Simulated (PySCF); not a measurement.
Al2(mu-H)2(Br)4 (Al₂Br₄H₂), SMILES [Br][AlH][Br].[Br][AlH][Br] (of the two monomers; the molecule is their bridged dimer), neutral, multiplicity 1.

Coordinates come from a PBE-D3(BJ)/def2-SVP optimisation. The isomer is the one that the SMILES or the coordinates give; other isomers of the formula were not compared.

Two levels are set side by side: TDA-PBE/def2-SVPD (PySCF) and TDA-ωB97X/def2-SVPD (PySCF). Vertical, same geometry. The lowest singlet is HOMO→LUMO 100 % with PBE and HOMO−1→LUMO 85 % with the other functional; states are paired by order. Differences are taken from unrounded values.

| quantity | TDA-PBE |
|---|---|
| lowest singlet excitation (eV) | 4.69 |
| lowest triplet excitation (TDA) (eV) | 4.53 |

**Question.** These are the TDA-PBE values. What does TDA-ωB97X give? (An estimate is asked for; the answer gives what the named calculation found.)

**Answer.** 
```tsv
quantity	TDA-ωB97X	TDA-PBE minus TDA-ωB97X
lowest singlet excitation (eV)	6.40	-1.72
lowest triplet excitation (TDA) (eV)	6.05	-1.52
```

A lower first singlet is the usual sign of a functional without exact exchange. Differences between two approximate levels are no errors against the true value.

Rough cost on one machine, each run with all the roots and properties that it gave: TDA-ωB97X against TDA-PBE about 8 times.
